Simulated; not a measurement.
`C1C[SiH2][SiH2]1` and `ClC1C[SiH2][SiH2]1` differ in one atom or group.

PBE0-D4/def2-TZVP geometries, multiplicity 1.

```csv
property,`C1C[SiH2][SiH2]1`
HOMO–LUMO gap (PBE/def2-TZVPP) / eV,5.62
"ideal-gas entropy at 298 K and 1 bar (rigid rotor, harmonic PBE0-D4/def2-TZVP) / J/(mol·K)",309
HOMO energy (PBE0/def2-TZVPP) / eV,-7.44
size of the dipole moment (PBE/def2-TZVPP) / D,0.78
HOMO energy (PBE/def2-TZVPP) / eV,-6.37
HOMO energy (ωB97M-V/def2-TZVPP) / eV,-9.47
```

Task: Give the same properties after the change, and the shifts. (Estimate.)

Result: Computed: 
```
                                                                                  property  `ClC1C[SiH2][SiH2]1`  shift
                                                       HOMO–LUMO gap (PBE/def2-TZVPP) / eV                  5.35  -0.27
ideal-gas entropy at 298 K and 1 bar (rigid rotor, harmonic PBE0-D4/def2-TZVP) / J/(mol·K)                   343     34
                                                        HOMO energy (PBE0/def2-TZVPP) / eV                 -7.65  -0.21
                                            size of the dipole moment (PBE/def2-TZVPP) / D                  1.59   0.81
                                                         HOMO energy (PBE/def2-TZVPP) / eV                 -6.44  -0.07
                                                     HOMO energy (ωB97M-V/def2-TZVPP) / eV                 -9.75  -0.28
```

With PBE0 the HOMO falls by 0.21 eV and the LUMO falls by 0.30 eV, so the gap narrows by about 0.09 eV. PBE moves the HOMO by -0.07 eV and ωB97M-V by -0.28 eV. Dipoles are sizes alone; their direction can turn.

Positive LUMOs are unbound, so they and the gaps depend on the basis.

Wall times of runs on species here (12 atoms): PBE0-D4/def2-TZVPP single point (2 runs), 3 to 4.1 s each; B97M-V/def2-TZVPP single point (2 runs), 8 to 11 s each; wB97M-V/def2-TZVPP single point (2 runs), 11 to 15 s each; PBE0-D4/def2-TZVP relaxation (2 runs), 18 to 28 s each; PBE0-D4/def2-TZVP vibrational analysis (2 runs), 2.7 to 3.6 min each. They ran on 4 threads of AMD EPYC 7R13 or Arm Neoverse V2. The hosts were shared, so the times are rough. The program was a development build.
